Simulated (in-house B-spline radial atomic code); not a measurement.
**Binding energies in neutral curium**

NIST's tabulated ground configuration is [Rn] 5f7 6d1 7s2; each binding energy is the energy of the ion with one electron taken from that subshell, relaxed, less that of the parent. All numbers are computed (Dirac-Hartree-Fock, average of configuration; Fermi nucleus of rms radius 5.81532 fm) with a radial B-spline atomic code at the basis-set limit, not measured. Energies include first-order Breit, QED and recoil terms.

```
subshell  X-ray name  binding energy (eV)   -ε (eV)  relaxation (eV)
      1s           K               128238  129205.3            111.3
      2s          L1              24540.5   24729.7             67.7
   2p1/2          L2              23660.8   23856.8             73.8
   2p3/2          L3              18978.4   19112.5             66.9
   3p1/2          M2               5955.4    6022.5             41.5
   3p3/2          M3               4855.5    4906.5             37.6
   4p1/2          N2               1517.6    1544.1             20.4
   4p3/2          N3               1222.1    1243.3             18.4
      5s          O1                398.2     409.4              9.6
   5p1/2          O2                323.1     333.7              9.3
   5p3/2          O3                250.7     259.3              8.2
      6s          P1                63.86     67.22             3.07
   6p1/2          P2                 39.5     42.45             2.75
   6p3/2          P3                27.24     29.38             2.10
      5f           -                 9.69     13.82             4.28
      7s           -                 5.59      5.90             0.28
      6d           -                 4.34      4.92             0.60
```

Relaxation = -ε minus the binding energy without Breit, QED and recoil terms.

Emission lines follow as differences of binding energies, with λ = 12398.42 eV·Å / E:

```tsv
line	holes	energy (eV)	wavelength (Å)
K-L3	1s → 2p3/2	109259.7	0.11348
K-L2	1s → 2p1/2	104577.3	0.11856
K-M3	1s → 3p3/2	123382.6	0.10049
L1-M3	2s → 3p3/2	19685.0	0.62984
```

Task: What screening constant σ does Moseley's law, E = (3/4)·13.6057 eV·(Z - σ)², need for K-L3?

Result: σ = -7.48.

Moseley's non-relativistic formula needs a falling, then negative, screening constant for heavy elements, because relativity binds the 1s electron more strongly than the formula allows.

Task: What does it cost to remove both a 5s and a 5p1/2 electron?

Result: 738.36 eV, which is 17.08 eV more than the two single binding energies together.

Task: What does it cost to remove both a 2s and a 2p3/2 electron?

Result: 43807 eV, which is 288 eV more than the two single binding energies together.

Cost: 41 timed runs behind this took 2 to 3.8 s of wall time each (median 2.3 s), on one thread (processor not recorded).
